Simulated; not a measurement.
Question: Numerical settings for neutral radium, [Rn] 7s2. Method: Dirac Kohn-Sham, PBE, spin-unpolarised, spherical densities, finite nucleus; Fermi nuclear charge, rms radius 5.7211 fm; computed with a radial shooting solver on a logarithmic mesh with Libxc functionals. The defaults (mesh step 0.008 in ln r, mesh end at 40 bohr or more with all orbitals vanishing there, Anderson mixing 0.5 over 9 steps, residual threshold near 1e-9 with the energy settled to 1e-9 hartree or 1e-11 of itself, here a cap of 81 iterations) give E = -25038.722 hartree and 7s1/2 at -3.279 eV in 15 iterations. Run on one thread of a shared host, so times are rough (Arm Neoverse N1): 0.24 s of CPU time, 0.24 s wall, 15 iterations on 2440 mesh points. One setting is changed at a time: mesh step in ln r 0.05; mesh step in ln r 0.02; mesh step in ln r 0.03; mesh end (bohr) 20; mesh end (bohr) 400; residual threshold 1e-05; residual threshold 0.1; mixing 0.05; linear mixing, mixing 1; linear mixing, mixing 0.05; mixing history 20; iteration cap 5. Which runs fail to converge, and which converge to a wrong energy?

Answer: Not converged within the cap: linear mixing, mixing 1; linear mixing, mixing 0.05; iteration cap 5. No run marked as converged misses the energy by more than 1 mhartree.
